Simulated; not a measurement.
Two structures of C2H9ClSi, closed shell, reached by relaxing down either side of one saddle point (PBE0-D4/def2-TZVP). Energies are electronic, without zero-point energy. Computed with an electronic-structure code (basis: def2-TZVPP and def2-QZVPP); correlated methods freeze the cores. Extrapolation: Hartree–Fock as exp(−7.88 √X), correlation as X^−2.97. First:

```tsv
atom	x (Å)	y (Å)	z (Å)
Si1	-1.2673	-0.1589	1.8383
Cl2	-0.1834	-1.8929	1.5601
H3	-2.7009	-0.5389	1.8475
H4	-0.8899	0.3813	3.1671
C5	-0.8890	1.0465	0.4785
H6	1.3329	-1.1134	-1.0316
C7	1.6741	-0.5469	-1.8973
H8	-1.1509	0.6282	-0.4953
H9	-1.4638	1.9653	0.6260
H10	0.1725	1.3011	0.4692
H11	0.8230	-0.3044	-2.5336
H12	2.1525	0.3746	-1.5654
H13	2.3902	-1.1417	-2.4634
```

Second:

```json
{"atom": "Si1", "x (Å)": "0.3825", "y (Å)": "0.3779", "z (Å)": "0.6611"}
{"atom": "Cl2", "x (Å)": "-1.4747", "y (Å)": "-2.8887", "z (Å)": "-0.2866"}
{"atom": "H3", "x (Å)": "0.0521", "y (Å)": "-0.8316", "z (Å)": "1.4883"}
{"atom": "H4", "x (Å)": "1.1073", "y (Å)": "1.3075", "z (Å)": "1.5715"}
{"atom": "C5", "x (Å)": "-1.2101", "y (Å)": "1.1515", "z (Å)": "0.0678"}
{"atom": "H6", "x (Å)": "-0.8578", "y (Å)": "-2.1503", "z (Å)": "0.5702"}
{"atom": "C7", "x (Å)": "1.4845", "y (Å)": "-0.1457", "z (Å)": "-0.7527"}
{"atom": "H8", "x (Å)": "-1.7697", "y (Å)": "0.4518", "z (Å)": "-0.5580"}
{"atom": "H9", "x (Å)": "-1.8456", "y (Å)": "1.4394", "z (Å)": "0.9081"}
{"atom": "H10", "x (Å)": "-1.0062", "y (Å)": "2.0474", "z (Å)": "-0.5240"}
{"atom": "H11", "x (Å)": "0.9727", "y (Å)": "-0.8667", "z (Å)": "-1.3949"}
{"atom": "H12", "x (Å)": "1.7619", "y (Å)": "0.7163", "z (Å)": "-1.3646"}
{"atom": "H13", "x (Å)": "2.4031", "y (Å)": "-0.6089", "z (Å)": "-0.3861"}
```

(1) Which bonds change from the first to the second?

(2) Give the saddle point's structure and its height above each. (To be estimated.)

T1 diagnostic: at most 0.011.

Answers

(1) CH₅ClSi ([CH3][SiH2][Cl]) + CH₄ → C₂H₈Si (C[SiH2]C) + HCl; bonds formed: Si1–C7, Cl2–H6; bonds broken: Si1–Cl2, H6–C7.

(2) Computed: 2.929 eV above the first and 1.860 eV above the second (CCSD(T) at an estimated basis limit (MP2 extrapolated from triple and quadruple zeta, plus CCSD(T) − MP2 in triple zeta)).
```csv
atom,x (Å),y (Å),z (Å)
Si1,-0.4274,-0.2210,0.7418
Cl2,0.4327,-2.6194,1.2288
H3,-1.6914,-0.9647,0.6131
H4,0.2423,0.0293,2.0299
C5,-0.8148,1.4934,0.0720
H6,0.7239,-1.3801,-0.0283
C7,0.9462,-0.5490,-0.9101
H8,-1.2704,1.4834,-0.9208
H9,-1.5492,1.9234,0.7642
H10,0.0490,2.1620,0.0576
H11,0.1921,-0.3663,-1.6726
H12,1.5428,0.3333,-0.6879
H13,1.6240,-1.3241,-1.2877
```

Labels in which every atom is bracketed show which atoms are joined, not bond orders.

For scale, one of the runs: CCSD(T)/def2-TZVPP, 272 basis functions, launched by `dft run in.yaml --threads 8 --pin off --events-out ev --progress --plain --max-ram 19148MiB`. Hardware: 8 CPU threads of an Intel Xeon 6975P-C, shared host. Wall time 29 s; peak host memory 7.6 GiB.
